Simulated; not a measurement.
Reactions of BH5OSi, SMILES `B[SiH2]O`.

Program: an electronic-structure code. Geometries: PBE0-D4/def2-TZVP. ΔE: electronic, gas phase. CCSD(T)/CBS is the MP2 limit (def2-TZVPP, def2-QZVPP) plus CCSD(T) − MP2 in def2-TZVPP, frozen cores. This one scheme is used for every species. Functionals use def2-TZVPP. Elements past krypton have def2 core potentials. For Br, Ge, I, Te outer-core shells are correlated without core-valence functions, which leaves a few kJ/mol of doubt a bond. Scalar relativity is left out up to krypton. Each species was taken in one conformer, which may not be the lowest. Close contacts that the SMILES don't draw, and that count in the energies: O···B 1.66 Å in `BC(O)O`; H···B 1.34 Å in `BB[SiH2]O`.

```csv
reaction,CCSD(T)/CBS(def2) (kJ/mol)
`B[SiH2]O` + `OCO` → `BC(O)O` + silanol,-17
`B[SiH2]O` + `[CH3][AlH][CH2][GeH3]` → `B[SiH2][CH2][GeH3]` + `[CH3][AlH][OH]`,-55
`B[SiH2]O` + `C[NH][GeH3]` → `B[N](C)[GeH3]` + silanol,?
`B[SiH2]O` + `[SiH3][O][ZnH]` → `O[SiH2][BH][ZnH]` + silanol,83
`B[SiH2]O` + `F[SiH](Cl)C[SiH3]` → `O[SiH2][SiH](F)Cl` + `BC[SiH3]`,-16
`B[SiH2]O` + HI → `O[SiH2]I` + BH₃,?
`B[SiH2]O` + NH₃ → `B[SiH2]N` + H₂O,38
`B[SiH2]O` + `BCC(F)Br` → `BB[SiH2]O` + `CC(F)Br`,?
`B[SiH2]O` + `O=C[TeH]` → `O[SiH2][TeH]` + `BC=O`,-89
`B[SiH2]O` + `CN(C)[CH2][AlH2]` → `CN(C)[SiH2]O` + `B[CH2][AlH2]`,-214
```

(1) Fill in the missing values. (An estimate is asked.)

Largest T1 diagnostic: 0.021, for `BC=O`.

## Answers

(1) The program gave: `B[SiH2]O` + `C[NH][GeH3]` → `B[N](C)[GeH3]` + silanol: -185.9 kJ/mol; `B[SiH2]O` + HI → `O[SiH2]I` + BH₃: -118.6 kJ/mol; `B[SiH2]O` + `BCC(F)Br` → `BB[SiH2]O` + `CC(F)Br`: -34.2 kJ/mol.

Wall-clock times of runs on species here (2 to 15 atoms): PBE0-D4/def2-TZVPP single point (29 runs), 0.2 to 14 s each on 2 to 4 threads; PBE0-D4/def2-TZVP vibrational analysis (22 runs), 0.8 s to 5.3 min each on 2 to 4 threads, plus one NVIDIA H100 GPU for one of the runs. They ran on various AMD EPYC, Arm Neoverse and Intel Xeon processors (where recorded). Some hosts and some GPUs were shared, so the times are rough. The program was a development build.
